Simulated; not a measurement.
Reactions of C2H5BSn (`[BH2][SnH2][C]#C`).

Computed with an electronic-structure code on PBE0-D4/def2-TZVP structures; ΔE is electronic, products minus reactants. CCSD(T)/CBS adds triple-zeta CCSD(T) − MP2 to the extrapolated MP2 energy (def2 sets, frozen cores). This one scheme is used for every species. DFT in def2-TZVPP. def2 core potentials past Kr. For Ge, I, Sn outer-core shells are correlated without core-valence functions, which leaves a few kJ/mol of doubt a bond. Scalar relativity is left out up to krypton. Each species was taken in one conformer, which may not be the lowest. Close contacts that the SMILES don't draw, and that count in the energies: Cl···B 2.10 Å in `[BH2][SnH2][CH2]Cl`.

```csv
reaction,B2PLYP (kcal/mol),MP2/CBS(def2) (kcal/mol),ωB97M-V (kcal/mol),HF/CBS(def2) (kcal/mol)
`[BH2][SnH2][C]#C` + `O=CBF` → `[BH2][SnH2][BH]F` + `C#CC=O`,6.7,7.9,7.7,11.8
`[BH2][SnH2][C]#C` + `O[SiH2]O` → `[BH2][SnH2][OH]` + `C#C[SiH2]O`,17.5,18.3,18.2,19.5
`[BH2][SnH2][C]#C` + CH₄ → `[BH2][SnH2][CH3]` + acetylene,11.3,10.8,10.6,12.5
`[BH2][SnH2][C]#C` + `FC[SiH]1CC1` → `BC[SiH]1CC1` + `C#[C][SnH2][F]`,-48.5,-52.8,-49.0,-44.1
`[BH2][SnH2][C]#C` + `CCO[SiH3]` → `B[SiH2]OCC` + `C#[C][SnH3]`,4.0,6.1,3.4,4.4
`[BH2][SnH2][C]#C` + `C[SiH](F)CO` → `B[SiH](C)CO` + `C#[C][SnH2][F]`,25.3,26.4,25.3,26.8
`[BH2][SnH2][C]#C` + `O[SiH2][GeH2][F]` → `BO[SiH2][GeH2][F]` + `C#[C][SnH3]`,-36.4,-33.9,-35.7,-39.1
`[BH2][SnH2][C]#C` + `FCCI` → `C#[C][SnH2][F]` + `BCCI`,-35.8,-38.0,-35.4,-35.5
`[BH2][SnH2][C]#C` + `ClC[SiH2][GeH3]` → `[BH2][SnH2][CH2]Cl` + `C#C[SiH2][GeH3]`,-2.4,-5.5,-3.2,9.3
`[BH2][SnH2][C]#C` + `[NH2][Ge]([Cl])([Cl])[Cl]` → `[BH2][SnH2][NH2]` + `C#[C][Ge]([Cl])([Cl])[Cl]`,8.7,8.8,9.5,10.8
```

Give the CCSD(T)/CBS values in the same order. (Estimate.)

The calculation gave: 8.1, 17.8, 10.4, -49.4, 4.6, 25.1, -33.9, -35.6, -3.4, 9.1 kcal/mol.

Largest T1 diagnostic: 0.016, for `C#CC=O`.

Wall-clock times of runs on species here (4 to 14 atoms): PBE0-D4/def2-TZVPP single point (28 runs), 0.25 to 10 s each on 2 to 4 threads; PBE0-D4/def2-TZVP vibrational analysis (22 runs), 1.7 s to 4.2 min each on 2 to 4 threads, plus one NVIDIA H100 GPU for one of the runs. They ran on various AMD EPYC, Arm Neoverse and Intel Xeon processors (where recorded). Some hosts and some GPUs were shared, and the program was a development build.
